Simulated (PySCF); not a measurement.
C₈H₁₁ (doublet state).
Z-matrix (Å and degrees, PBE0-D3(BJ)/def2-SVP geometry), rows numbered from 1:
```
C 
C   1  1.4896
C   2  1.3981  1  124.66
C   3  1.3876  2  120.88  1   179.11
C   4  1.4897  3  124.56  2  -179.87
C   5  1.4952  4  113.60  3    -1.68
C   6  1.3346  5  123.13  4     1.73
C   7  1.4953  6  124.07  5    -0.01
H   1  1.1067  2  112.08  3   -68.05
H   1  1.1041  2  112.27  3    51.00
H   1  1.0987  2  111.59  3   171.85
H   2  1.0948  1  118.16  3   178.59
H   4  1.0948  3  118.00  2     0.06
H   5  1.1095  4  109.98  3   121.42
H   5  1.1087  4  110.04  3  -125.07
H   6  1.0946  5  117.30  4  -178.31
H   7  1.0949  6  119.31  5   179.96
H   8  1.1062  3  109.54  2   -55.08
H   8  1.1068  3  109.36  2    58.38
```

The hyperfine couplings belong to this conformer and change with its torsions.

As a line formula: `C[CH]C1=CCC=CC1` [radical].

Theory: UKS B3LYP, IGLO-III on C, pcH-1 on H, non-relativistic, mean-field spin-orbit, GIAO in PySCF 2.14.0. Geometry: PBE0-D3(BJ)/def2-SVP, one conformer, isolated molecule. Stability of the SCF solution: not tested. ⟨S²⟩ is 0.777 where a pure state has 0.75.

Task: Match the computed a_iso(13C) values +56.6, +51.7, -45.9, -23.6, -20.3, +5.3, -1.7, +1.5 MHz with the sites C1; C2; C3; C4; C5; C6; C7; C8.

Result: 
| site | a_iso (MHz) | ρ(0) (bohr⁻³) | position | distance from C2 (Å) | spin population | largest \|T\| (MHz) |
| --- | --- | --- | --- | --- | --- | --- |
| C1 | -23.6 | -0.0210 | 1 bond from C2 | 1.49 | -0.07 | 1.7 |
| C2 | +56.6 | +0.0503 | largest spin population | 0.00 | +0.68 | 104.1 |
| C3 | -45.9 | -0.0409 | 1 bond from C4 | 1.40 | -0.25 | 28.2 |
| C4 | +51.7 | +0.0460 | a main spin site | 2.42 | +0.61 | 95.2 |
| C5 | -20.3 | -0.0180 | 1 bond from C4 | 3.82 | -0.05 | 1.4 |
| C6 | +1.5 | +0.0013 | 2 bonds from C4 | 4.28 | +0.01 | 1.0 |
| C7 | -1.7 | -0.0015 | 3 bonds from C4 | 3.82 | 0.00 | 1.0 |
| C8 | +5.3 | +0.0047 | 2 bonds from C2 | 2.51 | +0.02 | 0.9 |

Task: Match the computed a_iso(1H) values +62.8, +54.0, -42.7, -37.9, -15.1, -1.8, +0.5 MHz (means over equivalent nuclei) with the sites H9/H10/H11; H12; H13; H14/H15; H16; H17; H18/H19.

Result: 
```tsv
site	a_iso (MHz)	ρ(0) (bohr⁻³)	position	distance from C2 (Å)	bound to	spin population there	largest |T| (MHz)
H9/H10/H11	+54.0	+0.0121	2 bonds from C2	2.16	C1	-0.07	5.7
H12	-42.7	-0.0096	1 bond from C2	1.09	C2	+0.68	23.7
H13	-37.9	-0.0085	1 bond from C4	2.63	C4	+0.61	21.6
H14/H15	+62.8	+0.0140	2 bonds from C4	4.45	C5	-0.05	5.5
H16	-1.8	-0.0004	3 bonds from C4	5.38	C6	+0.01	2.2
H17	+0.5	+0.0001	4 bonds from C4	4.70	C7	0.00	1.3
H18/H19	-15.1	-0.0034	3 bonds from C2	2.78	C8	+0.02	3.1
```

ρ(0) is the spin density at the nucleus and T the dipolar tensor; entries for several nuclei are means. The Mulliken spin populations are largest on C2 (+0.68), C4 (+0.61), C3 (-0.25) and C1 (-0.07). The angles at C2 add up to 360.0°, so it is planar; its axial dipolar tensor and the negative coupling of its proton fit spin in a p orbital normal to that plane. Main spin sites, with 60 % or more of the largest population: C2, C4; positions count bonds from the nearest.

Nuclei that the bonding pattern makes equivalent are averaged, as if the motion that swaps them (rotation, inversion, ring flip) were fast. The three 1H nuclei of mean +54.0 MHz run from 4.7 to 93.2 MHz in the frozen geometry.

The PySCF run behind this (19 atoms in its input) took 3 min of wall time on one thread (processor not recorded).
